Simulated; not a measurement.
Th2+, configuration [Rn] 5f1 6d1 (the NIST ground configuration).

Method: non-relativistic Kohn-Sham, TPSS, spin-polarised, spherical densities, point nucleus; open shells are filled with parallel spins first (spin-orbit coupling, left out, can overturn this in heavy ions); meta-GGA in the generalised Kohn-Sham scheme; relativity is left out, which matters for an element this heavy; computed with a radial shooting solver on a logarithmic mesh with Libxc functionals.

Energy parts (eV):
total: -662942.84
kinetic: 662806.77
electron-nucleus: -1571782.42
Hartree: 257436.89
exchange-correlation: -11404.09

Orbitals (lengths in bohr, moments of r in powers of bohr; r(max) is where P^2 peaks; r(90%) holds 90 % of the orbital's charge):
orbital,occ.,eigenvalue (eV),r(max),<r^2>,<r>,r(90%)
1s down,1,-96021.93,0.01116,0.0003771,0.01680,0.0298
1s up,1,-96021.92,0.01116,0.0003771,0.01680,0.0298
2s up,1,-16575.01,0.06039,0.005802,0.07038,0.108
2s down,1,-16574.99,0.06039,0.005802,0.07038,0.108
2p up,3,-16018.26,0.04676,0.004264,0.05938,0.0957
2p down,3,-16018.25,0.04676,0.004264,0.05938,0.0957
3s up,1,-4149.061,0.1634,0.03509,0.1755,0.256
3s down,1,-4148.953,0.1634,0.03509,0.1755,0.256
3p up,3,-3879.018,0.1532,0.03207,0.1666,0.248
3p down,3,-3878.919,0.1532,0.03207,0.1666,0.248
3d up,5,-3376.450,0.1197,0.02433,0.1446,0.223
3d down,5,-3376.370,0.1197,0.02433,0.1446,0.223
4s up,1,-1039.246,0.3576,0.1592,0.3763,0.536
4s down,1,-1039.212,0.3576,0.1592,0.3763,0.536
4p up,3,-915.6500,0.3546,0.1604,0.3763,0.542
4p down,3,-915.6080,0.3546,0.1604,0.3763,0.542
4d up,5,-686.3089,0.3427,0.1606,0.3739,0.552
4d down,5,-686.2465,0.3428,0.1606,0.3739,0.552
4f up,7,-370.5044,0.2931,0.1550,0.3638,0.564
4f down,7,-370.3976,0.2931,0.1549,0.3638,0.563
5s up,1,-233.5663,0.7440,0.6904,0.7868,1.11
5s down,1,-233.1280,0.7437,0.6897,0.7864,1.11
5p up,3,-186.8785,0.7689,0.7591,0.8232,1.17
5p down,3,-186.3876,0.7685,0.7582,0.8227,1.17
5d up,5,-106.1081,0.8325,0.9710,0.9252,1.35
5d down,5,-105.5011,0.8318,0.9692,0.9243,1.34
6s up,1,-45.9901,1.613,3.453,1.761,2.49
6s down,1,-45.1185,1.610,3.446,1.759,2.49
6p up,3,-33.1368,1.766,4.328,1.967,2.81
6p down,3,-32.2240,1.762,4.335,1.968,2.82
5f up,1,-18.8526,1.081,2.513,1.439,2.30
5f down,0,-18.0006,1.079,2.514,1.438,2.31
6d up,1,-14.8580,2.306,8.394,2.714,4.02
6d down,0,-14.0494,2.324,8.595,2.746,4.08

The highest occupied level is 6d up at -14.858 eV. The configuration is held as typed, so some empty levels lie below it. The electron density at the nucleus is 5.259e+05 e/bohr^3.

Timing: the calculation behind this needed 0.23 s on one thread (processor not recorded).
